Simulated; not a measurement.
Ionisation ladder of tin, from Sn XXXVII to Sn XLVIII. Each ion is in the ground configuration listed by NIST, and IE = E(next ion) - E(this ion). Calculated with a radial shooting solver on a logarithmic mesh with Libxc functionals: Dirac Kohn-Sham, BLYP, spin-unpolarised, spherical densities, point nucleus; open shells fill j = l - 1/2 first.

species     configuration  E (hartree)  IE, Delta-SCF (eV)  IE, NIST (eV)       kind  error (eV)
Sn XXXVII    [Ne] 3s2 3p2  -5100.12027              2446.4           2443  semi-emp.        +3.4
Sn XXXVIII   [Ne] 3s2 3p1  -5010.21835              2526.3           2499  semi-emp.       +27.3
Sn XXXIX         [Ne] 3s2  -4917.37852              2692.4           2687  semi-emp.        +5.4
Sn XL            [Ne] 3s1  -4818.43519              2766.0         2762.5  semi-emp.        +3.6
Sn XLI               [Ne]  -4716.78484              6424.7           6421  semi-emp.        +3.7
Sn XLII      [He] 2s2 2p5  -4480.68289              6639.9           6631  semi-emp.        +8.9
Sn XLIII     [He] 2s2 2p4  -4236.67247              6857.1           6859  semi-emp.        -1.9
Sn XLIV      [He] 2s2 2p3  -3984.67982              7076.0           7080  semi-emp.        -4.0
Sn XLV       [He] 2s2 2p2  -3724.64273              7562.4           7531  semi-emp.       +31.4
Sn XLVI      [He] 2s2 2p1  -3446.72794              7793.7           7790     theory        +3.7
Sn XLVII         [He] 2s2  -3160.31386              8126.8           8103  semi-emp.       +23.8
Sn XLVIII        [He] 2s1  -2861.66111              8306.9         8307.0     theory        0.0

Reference values: NIST Atomic Spectra Database (exp. = measured, semi-emp. = semi-empirical, theory = theoretical value adopted there). The ionisation energy per charge of the ion left behind rises most, in proportion, at Sn XLI ([Ne]), from 69.151 to 156.70 eV. Against the entries that are not theoretical the mean signed error is +0.2 % and the largest +1.1 %. Spin polarisation and multiplet splitting are left out, so open shells lie too high by an amount that depends on their filling. Nuclear size, the Breit interaction and QED, all absent here, shift the 1s and 2s values of heavy ions.

Beside tabulated values, note that spin-unpolarised runs miss the spin-polarisation part of the exchange energy of open shells.

Time and hardware: 13 timed runs behind this needed 0.02 to 3.4 s of wall time each (median 0.04 s), on one thread (processor not recorded).
